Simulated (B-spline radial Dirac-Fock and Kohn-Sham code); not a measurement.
**Magnetic form factor of the 5f shell of Fm³⁺**

System: Fm³⁺ in the configuration 1s2 2s2 2p6 3s2 3p6 3d10 4s2 4p6 4d10 4f14 5s2 5p6 5d10 5f11 6s2 6p6.

The computed values come from an atomic code on a B-spline grid: relativistic Hartree-Fock (Dirac-Fock) wave functions, averaged over the configuration. ⟨j_K⟩ is the integral of the 5f radial density with the spherical Bessel function j_K(4πsr), s = sin θ/λ.

Hund's rules give S = 3/2, L = 6, J = 15/2 for 5f11, so g = 1.200, and the dipole approximation is F = ⟨j0⟩ + C₂⟨j2⟩ with C₂ = (2 − g)/g = 0.667.

| s (Å⁻¹) | ⟨j0⟩ | ⟨j2⟩ | ⟨j4⟩ | ⟨j6⟩ | F (dipole) |
| --- | --- | --- | --- | --- | --- |
| 0 | 1.0000 | 0.0000 | 0.0000 | 0.0000 | 1.0000 |
| 0.08 | 0.9397 | 0.0237 | 0.0003 | 0.0000 | 0.9555 |
| 0.1 | 0.9076 | 0.0360 | 0.0007 | 0.0000 | 0.9317 |
| 0.13 | 0.8497 | 0.0577 | 0.0017 | 0.0000 | 0.8881 |
| 0.16 | 0.7826 | 0.0817 | 0.0037 | 0.0001 | 0.8370 |
| 0.19 | 0.7094 | 0.1066 | 0.0067 | 0.0003 | 0.7804 |
| 0.24 | 0.5819 | 0.1458 | 0.0144 | 0.0011 | 0.6791 |
| 0.29 | 0.4574 | 0.1782 | 0.0251 | 0.0027 | 0.5762 |
| 0.35 | 0.3230 | 0.2042 | 0.0408 | 0.0060 | 0.4592 |
| 0.44 | 0.1657 | 0.2157 | 0.0659 | 0.0140 | 0.3096 |
| 0.53 | 0.0634 | 0.2007 | 0.0876 | 0.0247 | 0.1972 |
| 0.66 | -0.0076 | 0.1536 | 0.1061 | 0.0417 | 0.0948 |
| 0.8 | -0.0224 | 0.0961 | 0.1077 | 0.0568 | 0.0416 |
| 0.99 | -0.0041 | 0.0363 | 0.0886 | 0.0672 | 0.0201 |
| 1.21 | 0.0192 | 0.0026 | 0.0559 | 0.0644 | 0.0210 |
| 1.49 | 0.0275 | -0.0040 | 0.0217 | 0.0474 | 0.0249 |

Radial moments of the shell: ⟨r²⟩ = 1.326, ⟨r⁴⟩ = 3.470, ⟨r⁶⟩ = 16.74 in powers of bohr.
